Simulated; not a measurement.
Abridged output of a molecular run:

```
Functional definition: HF
1788 factors; integrals over basis functions are off by at most 1.1e-3 eV
mean field evaluation 1: about -33791.7002 eV, gradient 8.0e1 eV
mean field evaluation 2: about -33791.9600 eV, gradient 8.0e1 eV
mean field evaluation 4: about -33805.6728 eV, gradient 1.6e1 eV
mean field evaluation 8: about -33806.3161 eV, gradient 3.7e-1 eV
mean field evaluation 16: about -33806.3359 eV, gradient 2.1e-6 eV
mean field -33806.33588275 eV, -1242.3599289336 hartree, gradient 2.1e-6 eV, S^2 0.000000; 0 other end points of the search recorded, 0 dependent functions left out; unrestricted orbitals would lower it
11 core orbitals not correlated: weight in the atoms' cores, before any rotation towards them, 1.000 or more for the frozen orbitals, at most 0.000 for the correlated occupied ones
reference -33806.33588275 eV, -1242.3599289336 hartree; 26, 26 occupied and 133, 133 virtual orbitals, 1788 factors
second order -40.61944137 eV of doubles, -0.00000000 eV of singles
cycle   1  -35.94285285 eV  change     4.7e0 eV  update   4.6e-1
cycle   2  -39.06117610 eV  change    -3.1e0 eV  update   5.1e-1
cycle   3  -39.64313632 eV  change   -5.8e-1 eV  update   6.9e-2
cycle   4  -39.71671972 eV  change   -7.4e-2 eV  update   3.9e-2
cycle   5  -39.72401284 eV  change   -7.3e-3 eV  update   1.7e-2
cycle   6  -39.73852619 eV  change   -1.5e-2 eV  update   7.7e-3
cycle   7  -39.73144911 eV  change    7.1e-3 eV  update   4.8e-3
cycle   8  -39.72508469 eV  change    6.4e-3 eV  update   2.3e-3
cycle   9  -39.72646174 eV  change   -1.4e-3 eV  update   9.7e-4
cycle  10  -39.72725489 eV  change   -7.9e-4 eV  update   4.7e-4
cycle  11  -39.72735995 eV  change   -1.1e-4 eV  update   2.5e-4
cycle  12  -39.72693239 eV  change    4.3e-4 eV  update   1.5e-4
cycle  13  -39.72710902 eV  change   -1.8e-4 eV  update   6.9e-5
cycle  14  -39.72708652 eV  change    2.2e-5 eV  update   2.8e-5
cycle  15  -39.72701992 eV  change    6.7e-5 eV  update   1.6e-5
cycle  16  -39.72702602 eV  change   -6.1e-6 eV  update   8.8e-6
perturbative correction -2.41428507 eV, -0.0887233398 hartree
Total energy: -33848.47719384 eV, -1243.9085935518 hartree
```

Its atoms:

Cartesian coordinates in Å:
```
C 1.3972 1.1979 0.0588
N 0.2813 0.4849 0.6349
C -0.0889 0.9734 1.9356
V -0.5700 -0.6881 -0.4743
N -1.8997 -1.2049 0.3089
N 0.7126 -1.9833 -0.8833
N -1.1416 0.0296 -2.0732
H 2.2787 1.1323 0.7115
H 1.1639 2.2619 -0.0864
H 1.6751 0.7706 -0.9079
H -0.9515 0.4248 2.3075
H -0.3391 2.0435 1.9012
H 0.7411 0.8557 2.6466
H -2.5180 -1.8965 0.7141
H 0.5033 -2.7299 -1.5324
H 1.3720 -2.3113 -0.1913
H -0.5134 0.4717 -2.7301
H -2.1030 0.1676 -2.3401
```

Which basis set was used?
A. def2-SVP
B. def2-SVPD
C. cc-pV(Q+d)Z
D. def2-TZVPP

A. It gives 170 functions.

Write the keys of the input that set method, charge and spin (a neutral closed shell needs none for the last two).


```yaml
correlation: {method: ccsd_t}
```

Wall-clock times of runs on this molecule (18 atoms): CCSD(T)/def2-SVP single point, 2.5 s; CCSD(T)/def2-TZVPP single point, 28 s. They ran on one NVIDIA H100 GPU, with 3 threads (processor not recorded). Some GPUs were shared, and the program was a development build.
